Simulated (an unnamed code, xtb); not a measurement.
System: sum formula CrOF$_{2}$, net charge 0, triplet state. The spin state was set by rule; other spins were not relaxed. SMILES: [O]=[Cr]([F])[F]

Atoms: Cr1, O2, F3, F4. Bonds: Cr1-O2, Cr1-F3, Cr1-F4.

Optimised bond lengths (Å) and angles (degrees) at several levels: GFN-FF with xtb; GFN1-xTB with xtb; GFN2-xTB with xtb; B3LYP-D3(BJ)/def2-TZVP with the unnamed code.

| coordinate | GFN-FF | GFN1-xTB | GFN2-xTB | B3LYP-D3(BJ)/def2-TZVP |
|---|---|---|---|---|
| Cr1-O2 | 1.534 | 1.516 | 1.529 | 1.546 |
| Cr1-F3 | 1.647 | 1.628 | 1.692 | 1.746 |
| O2-Cr1-F3 | 121.0 | 126.5 | 124.3 | 121.7 |
| F3-Cr1-F4 | 117.9 | 107.1 | 111.8 | 116.5 |
